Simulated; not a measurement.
Reaction (substitution at a C–C bond): `FBC[CH2][AlH2]` + NH₃ → `NCBF` + `[CH3][AlH2]`

Computed with an electronic-structure code on PBE0-D4/def2-TZVP structures; ΔE is electronic, products minus reactants. CCSD(T)/CBS is the MP2 limit (def2-TZVPP, def2-QZVPP) plus CCSD(T) − MP2 in def2-TZVPP, frozen cores. This one scheme is used for every species. DFT in def2-TZVPP. B3LYP here is the variant with VWN-RPA as its local correlation; programs differ in this. Each species was taken in one conformer, which may not be the lowest.

`FBC[CH2][AlH2]`:

```xyz
12

F    -0.583   -1.019    2.531
B    -0.304   -1.390    1.286
C    -0.625   -0.439    0.107
C     0.774    0.288    0.027
Al    0.259    1.495   -1.407
H     0.291   -2.422    1.143
H    -0.845   -0.965   -0.827
H    -1.435    0.264    0.333
H     1.564   -0.425   -0.217
H     1.013    0.772    0.976
H     0.324    0.966   -2.902
H    -0.434    2.876   -1.050
```

NH₃:

```xyz
4

N     0.281    0.001    0.021
H    -0.163    0.027    0.930
H    -0.060    0.800   -0.500
H    -0.058   -0.828   -0.451
```

`NCBF`:

Cartesian coordinates in Å:
```
N 0.314 -0.126 1.295
C -0.507 0.002 0.109
B 0.234 -0.206 -1.242
F 1.558 -0.254 -1.275
H -0.122 0.288 2.106
H 1.218 0.310 1.168
H -1.013 0.984 -0.010
H -1.339 -0.715 0.141
H -0.342 -0.283 -2.292
```

`[CH3][AlH2]`:

Cartesian coordinates in Å:
```
C -0.470 -0.533 0.544
Al 0.577 0.631 -0.619
H -0.751 -0.047 1.482
H -1.405 -0.809 0.041
H 0.047 -1.467 0.778
H 0.399 2.210 -0.559
H 1.603 0.015 -1.667
```

CCSD(T)/CBS gives +6.4 kcal/mol.

(1) Another level gave +5.3 kcal/mol. Which?
A. ωB97X-V/def2-TZVPP
B. B3LYP/def2-TZVPP
C. HF/def2-TZVPP
D. CCSD/def2-TZVPP

Largest T1 diagnostic among the species: 0.012.

## Answers

(1) D. CCSD/def2-TZVPP 5.3, HF/def2-TZVPP 0.9, ωB97X-V 4.3, B3LYP 3.1 kcal/mol.

The D4 term adds +1.4 kcal/mol with B3LYP and +0.8 kcal/mol with PBE0; it sums over pairs of atoms, weighted by their polarisabilities, and B3LYP, whose exchange is more repulsive, gets the larger term. In def2-TZVPP, CCSD(T) changes the Hartree–Fock value by +5.3 kcal/mol (the triples alone add +0.9 kcal/mol) and MP2 changes it by +6.6 kcal/mol.

CCSD(T)/CBS has its own doubt, a few kJ/mol and more with outer-core shells, so smaller differences from it don't rank the levels.

Wall-clock times of runs on species here (4 to 12 atoms): PBE0-D4/def2-TZVPP single point (4 runs), 0.46 to 3.2 s each on 2 to 4 threads; wB97X-V/def2-TZVPP single point (4 runs), 1.9 to 8 s each on 2 to 4 threads; PBE0-D4/def2-TZVP relaxation (4 runs), 2.4 to 57 s each on 2 to 4 threads; CCSD(T)/def2-TZVPP single point (4 runs), 1.6 s to 3 min each on 2 to 4 threads; PBE0-D4/def2-TZVP vibrational analysis (3 runs), 7.5 to 99 s each on 2 threads; CCSD(T)/def2-QZVPP single point (2 runs), 10 s to 6.2 min each on 2 threads. They ran on AMD EPYC 7R13 or Arm Neoverse V1 (where recorded). Some hosts were shared, and the program was a development build.
